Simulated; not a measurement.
Task: Isoelectronic series with 3 electrons, all held in the configuration [He] 2s1, which need not be the ground one along the series. Method: Dirac Kohn-Sham, PBE, spin-unpolarised, spherical densities, finite nucleus; Fermi nuclear charge, rms radius of each element as measured or else 0.836 A^(1/3) + 0.57 fm; computed with a radial shooting solver on a logarithmic mesh with Libxc functionals. Total energies (hartree) and mean radii <r> (bohr):

ion,E (hartree),2s1/2,1s1/2
Xe51+,-3363.12927,0.1073,0.02652
Ba53+,-3631.4251,0.1029,0.02545
Ce55+,-3911.5910,0.09876,0.02445
Nd57+,-4203.8924,0.09490,0.02351
Gd61+,-4826.0168,0.08786,0.02180
Dy63+,-5156.5022,0.08464,0.02102
Er65+,-5500.4059,0.08159,0.02028
Yb67+,-5858.0846,0.07871,0.01957
Hf69+,-6229.9704,0.07596,0.01890
W71+,-6616.5081,0.07335,0.01827
Os73+,-7018.1425,0.07086,0.01766
Pt75+,-7435.4387,0.06849,0.01708
Hg77+,-7868.9029,0.06621,0.01652
Pb79+,-8319.1612,0.06403,0.01599
Po81+,-8786.8206,0.06194,0.01547
Rn83+,-9272.4697,0.05993,0.01498
Ra85+,-9777.2342,0.05799,0.01450
Th87+,-10301.6628,0.05612,0.01405
U89+,-10846.7101,0.05432,0.01360

Estimate the row of Sm59+.

Result: E (hartree) -4508.5850; 2s1/2 0.09128; 1s1/2 0.02263.

Timing: 20 timed runs behind this took 0.03 to 5.7 s of wall time each (median 0.04 s), on one thread of Arm Neoverse N1. The hosts were shared with other jobs, which can slow a run.
